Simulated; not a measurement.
The numbers below are computed, except where a source is named.
All-electron atom: the arsenic ion As2+ in [Ar] 3d10 4s2 4p1. Level of theory: Dirac Kohn-Sham, PBE, spin-unpolarised, spherical densities, finite nucleus; open shells are shared between the two j in proportion to 2j + 1; Fermi nuclear charge, rms radius 4.0968 fm (a radial shooting solver on a logarithmic mesh with Libxc functionals).

Unscreened Slater integrals over Kohn-Sham orbitals (eV). Large and small components are both included. Empty in this configuration: 5s1/2.

F0(4p3/2,4p3/2): 11.383
F2(4p3/2,4p3/2): 6.0108
F0(4p3/2,4p1/2): 11.464
G2(4p3/2,4p1/2): 6.0481
F0(4p3/2,4s1/2): 12.310
G1(4p3/2,4s1/2): 8.1454
F0(4p3/2,3d5/2): 14.742
F2(4p3/2,3d5/2): 3.0632
G1(4p3/2,3d5/2): 1.1070
G3(4p3/2,3d5/2): 0.98554
F0(4p3/2,5s1/2): 6.8962
G1(4p3/2,5s1/2): 0.77798
F0(4p1/2,4p1/2): 11.547
F0(4p1/2,4s1/2): 12.418
G1(4p1/2,4s1/2): 8.2895
F0(4p1/2,3d5/2): 14.938
G3(4p1/2,3d5/2): 1.0232
F0(4p1/2,5s1/2): 6.9127
G1(4p1/2,5s1/2): 0.75539
F0(4s1/2,4s1/2): 13.560
F0(4s1/2,3d5/2): 17.211
G2(4s1/2,3d5/2): 1.6431
F0(4s1/2,5s1/2): 7.0856
G0(4s1/2,5s1/2): 0.45548
F0(3d5/2,3d5/2): 37.080
F2(3d5/2,3d5/2): 17.454
F4(3d5/2,3d5/2): 10.919
F0(3d5/2,5s1/2): 7.7257
G2(3d5/2,5s1/2): 0.27161
F0(5s1/2,5s1/2): 5.6433

Run time: the run behind this needed 0.2 s of wall time on one thread (processor not recorded).
